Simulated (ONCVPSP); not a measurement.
PBEsol ONCV dataset for Md (Z = 101), scalar-relativistic all-electron reference.

mendelevium, optimised norm-conserving Vanderbilt (ONCV), made with ONCVPSP 4.0.1 (PBEsol, scalar-relativistic). Core [Xe] 4f14 5d10, reference 5f13 6s2 6p6 7s1.5 7p0.5. Waves: 6s+7s: rc 1.95 bohr, ncon 4, nbas 7, qcut 6 1/bohr, 2 projectors; 6p+7p: rc 3.05 bohr, ncon 4, nbas 9, qcut 4.9 1/bohr, 2 projectors; d scattering state at 0.21 Ha: rc 3.00 bohr, ncon 4, nbas 8, qcut 3.5 1/bohr, 2 projectors, debl 2.8 Ha; 5f: rc 1.50 bohr, ncon 4, nbas 8, qcut 12.8 1/bohr, local. Local part: the f channel. Core correction: Teter function, fcfact 3.25, rcfact 1.45.

In the d channel the program set the typed energies aside and used 0.050, 2.850 Ha.

(1) Estimate the cutoffs (Ha) at which the residual kinetic energy of the hardest occupied pseudo-wave falls to 1 and 0.1 mHa per electron.

(2) What does a ghost test show?

(3) Which valence shell sets the plane-wave cutoff?

Answers

(1) 60 Ha and 67 Ha.

(2) Ghosts flagged at negative energy: s at -211.3 eV, p at -46.9 eV, d at -113.8 eV; no localised positive-energy state flagged. A true bound ghost makes a file unfit for plane-wave use.

(3) 5f: 60 Ha for 1 mHa per electron, against 14 Ha for 6s.

Its largest configuration-test error is -13 meV (5f13 6s2 6p6 7s0 7p0). 1 of 4 tests not solved or not reliable.

Cost: the ONCVPSP run behind this needed 6.6 s on one thread (processor not recorded).
